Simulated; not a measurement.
The same group exchange along the group Mg, Zn, Cd.

Isolated molecules relaxed with PBE0-D4/def2-TZVP; ΔE leaves out vibrations. CCSD(T)/CBS adds triple-zeta CCSD(T) − MP2 to the extrapolated MP2 energy (def2 sets, frozen cores). This one scheme is used for every species. DFT in def2-TZVPP. def2 core potentials past Kr. For Cd, Mg outer-core shells are correlated without core-valence functions, which leaves a few kJ/mol of doubt a bond. Scalar relativity is left out up to krypton. One conformer a species, not always the lowest.

```csv
reaction,CCSD(T)/def2-SVP (eV),LDA (SPW92) (eV),revPBE-D4 (eV)
`[NH2][Mg][NH2]` + `CC` → `C[CH2][Mg][NH2]` + NH₃,1.02,0.86,0.86
`[NH2][Zn][NH2]` + `CC` → `C[CH2][Zn][NH2]` + NH₃,0.37,0.42,0.38
`[NH2][Cd][NH2]` + `CC` → `C[CH2][Cd][NH2]` + NH₃,0.27,0.20,0.20
```

(1) Give the CCSD(T)/CBS values in the same order. (Best estimate.)

Largest T1 diagnostic: 0.015, for `[NH2][Zn][NH2]`.

Answers

(1) The program gave: 0.91, 0.45, 0.22 eV.

Wall-clock times of runs on species here: PBE0-D4/def2-TZVP vibrational analysis (8 runs), 7.5 s to 2.7 min each. They ran on 2 to 4 threads of various AMD EPYC, Arm Neoverse and Intel Xeon processors (where recorded). Some shared hosts; development build.
